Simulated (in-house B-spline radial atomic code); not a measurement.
Configurations of Sg VIII (Sg7+), with energies counted from [Rn] 5f13. All numbers are computed (Dirac-Hartree-Fock, average of configuration; Fermi nucleus of rms radius 5.96664 fm) with a B-spline radial code for spherical atoms, not measured. Energies include first-order Breit, QED and recoil terms.

Occupations are held fixed; configurations that lie above the ionisation limit could autoionise.

```json
{"configuration": "[Xe] 4f14 5d10 5f14 6s2 6p5", "E - E(ref) (eV)": "10.866", "highest orbital": "6p3/2", "its <r> (bohr)": "1.348"}
{"configuration": "[Xe] 4f14 5d10 5f13 5g1 6s2 6p5", "E - E(ref) (eV)": "100.4", "highest orbital": "5g7/2", "its <r> (bohr)": "3.17"}
{"configuration": "[Xe] 4f14 5d10 5f13 6s2 6p5 8d1", "E - E(ref) (eV)": "105.79", "highest orbital": "8d5/2", "its <r> (bohr)": "5.111"}
{"configuration": "[Xe] 4f14 5d10 5f13 6s2 6p5 9s1", "E - E(ref) (eV)": "106.46", "highest orbital": "9s1/2", "its <r> (bohr)": "5.525"}
{"configuration": "[Rn] 5f12 10d1", "E - E(ref) (eV)": "113.25", "highest orbital": "10d5/2", "its <r> (bohr)": "9.899"}
{"configuration": "[Xe] 4f14 5d9 5f13 6s2 6p6 7s1", "E - E(ref) (eV)": "228.61", "highest orbital": "7s1/2", "its <r> (bohr)": "2.148"}
{"configuration": "[Xe] 4f14 5d9 5f13 6s2 6p6 9p1", "E - E(ref) (eV)": "281.28", "highest orbital": "9p3/2", "its <r> (bohr)": "6.305"}
```

(1) Order these further configurations by energy, lowest first.
A. [Xe] 4f14 5d10 5f13 6s2 6p5 6g1
B. [Rn] 5f12 6g1
C. [Rn] 5f12 8p1
D. [Xe] 4f14 5d10 5f13 6s2 6p5 8g1
E. [Xe] 4f14 5d9 5f13 5g1 6s2 6p6

(2) How far above the reference does [Xe] 4f14 5d10 5f13 6s2 6p5 9g1 lie?

(3) How far above the reference does [Xe] 4f14 5d9 5f13 6s2 6p6 9g1 lie?

(4) How far above the reference does [Rn] 5f12 5g1 lie?

Results:

(1) C (90.574 eV), B (103.99 eV), A (111.04 eV), D (122.02 eV), E (271.56 eV).

(2) 125.03 eV; its least bound orbital is 9g7/2 with <r> = 13.09 bohr.

(3) 296.23 eV; its least bound orbital is 9g7/2 with <r> = 12.98 bohr.

(4) 93.366 eV; its least bound orbital is 5g7/2 with <r> = 3.148 bohr.

Cost: 16 timed runs behind this took 1 to 1.9 s of wall time each (median 1.3 s), on one thread (processor not recorded).
